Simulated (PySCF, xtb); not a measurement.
methoxy(methylsulfanyl)methane (C3H8OS), SMILES S(C)COC.

GFN2-xTB (xtb) at its own geometry gives an orbital gap of 4.13 eV and a dipole moment of 2.40 D.

Coordinates come from a r2SCAN-D4/def2-SVP optimisation. The values are those of a single conformer.

What does PBE/def2-TZVP in PySCF give? (The exact figures need the calculation; the answer reports its results.)

gap 5.28 eV (levels -5.40 and -0.12 eV), dipole 2.09 D.
